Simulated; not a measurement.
Program: an electronic-structure code.

input.yaml

```yaml
crystal:
  periodic: [false, false, false]
  atoms:
    - { symbol: B, position_ang: [-1.327311, -0.214182, 0.700065] }
    - { symbol: C, position_ang: [-0.078316, -0.766272, -0.066972] }
    - { symbol: C, position_ang: [0.918554, -1.733787, 0.514987] }
    - { symbol: O, position_ang: [-0.015106, -0.626383, -1.417496] }
    - { symbol: S, position_ang: [0.181559, 1.085414, 0.936028] }
    - { symbol: C, position_ang: [-0.043864, 2.210312, -0.473179] }
    - { symbol: H, position_ang: [-1.558499, -0.711743, 1.79024] }
    - { symbol: H, position_ang: [-2.234137, 0.282228, 0.054987] }
    - { symbol: H, position_ang: [0.593913, -2.766314, 0.259413] }
    - { symbol: H, position_ang: [1.944724, -1.582709, 0.110756] }
    - { symbol: H, position_ang: [0.960936, -1.65737, 1.616664] }
    - { symbol: H, position_ang: [0.888416, -0.859139, -1.72169] }
    - { symbol: H, position_ang: [-0.990187, 2.772541, -0.364329] }
    - { symbol: H, position_ang: [-0.077731, 1.608873, -1.405084] }
    - { symbol: H, position_ang: [0.815051, 2.907733, -0.505089] }
basis:
  gaussian: { orbitals: def2-SVP }
hamiltonian:
  xc: pbe
  dispersion: d4
neb:
  order_check: false
  images: 7
  f_tol: 0.05
  max_iterations: 8
  final_atoms:
    - { symbol: B, position_ang: [-1.57409189, -0.27549613, 0.10962017] }
    - { symbol: C, position_ang: [-0.27896096, -1.01050366, -0.37558277] }
    - { symbol: C, position_ang: [0.99504312, -1.15318927, 0.40918356] }
    - { symbol: O, position_ang: [-0.36569623, -1.79983478, -1.46859464] }
    - { symbol: S, position_ang: [-0.56763691, 1.03618167, -1.01670473] }
    - { symbol: C, position_ang: [0.24309194, 2.1447437, 0.18375911] }
    - { symbol: H, position_ang: [-1.58542235, 0.1151935, 1.26720122] }
    - { symbol: H, position_ang: [-2.62249484, -0.56776992, -0.43652653] }
    - { symbol: H, position_ang: [0.95442398, -2.13041128, 0.93814764] }
    - { symbol: H, position_ang: [1.90178872, -1.15312784, -0.23666901] }
    - { symbol: H, position_ang: [1.10263797, -0.37550301, 1.18539854] }
    - { symbol: H, position_ang: [0.53513902, -2.0230072, -1.78482671] }
    - { symbol: H, position_ang: [1.03911946, 1.62308854, 0.74949777] }
    - { symbol: H, position_ang: [-0.50452772, 2.5460563, 0.89345689] }
    - { symbol: H, position_ang: [0.70558868, 2.97278136, -0.3880595] }
  initial_path: idpp
  optimiser: quickmin
```

Run as:

```bash
$ dft run input.yaml --threads 2 --pin off --max-ram 3072MiB --backend cpu --events-out ev --progress --plain --runs-dir out
```

Problem. What happens when this is run?

Solution. The program refused the input.

```
Error: YAML parse error: error: line 46 column 14: unknown variant `quickmin`, expected one of quadratic_models, fire, lbfgs
  --> <input>:46:14
   |
44 |     - { symbol: H, position_ang: [0.70558868, 2.97278136, -0.3880595] }
45 |   initial_path: idpp
46 |   optimiser: quickmin
   |              ^ unknown variant `quickmin`, expected one of quadratic_models, fire, lbfgs
```

Time and hardware: the PBE-D4/def2-SVP path search behind this (15 atoms in its input) lasted 0.03 s of wall time on 2 threads of Arm Neoverse N1. The host was shared, so the time is rough. The program was a development build.
